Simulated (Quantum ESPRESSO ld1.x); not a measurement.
Results of a calculation; reference values are marked as such.
The zinc ion Zn+, configuration [Ar] 3d10 4s1. Level of theory: non-relativistic Kohn-Sham, BLYP, spin-unpolarised, spherical densities, point nucleus (ld1.x of Quantum ESPRESSO 7.5).

Unscreened Slater integrals over Kohn-Sham orbitals (hartree).

integral,value
"F0(4s,4s)",0.37059
"F0(4s,3d)",0.47208
"G2(4s,3d)",0.052331
"F0(4s,3p)",0.48154
"G1(4s,3p)",0.025562
"F0(4s,3s)",0.48274
"G0(4s,3s)",0.018529
"F0(3d,3d)",1.0538
"F2(3d,3d)",0.47653
"F4(3d,3d)",0.29445
"F0(3d,3p)",1.1445
"F2(3d,3p)",0.53228
"G1(3d,3p)",0.65649
"G3(3d,3p)",0.39677
"F0(3d,3s)",1.1622
"G2(3d,3s)",0.49398
"F0(3p,3p)",1.2597
"F2(3p,3p)",0.62773
"F0(3p,3s)",1.2801
"G1(3p,3s)",0.84547
"F0(3s,3s)",1.3024

Run time: the run behind this took 0.65 s on one thread (processor not recorded).
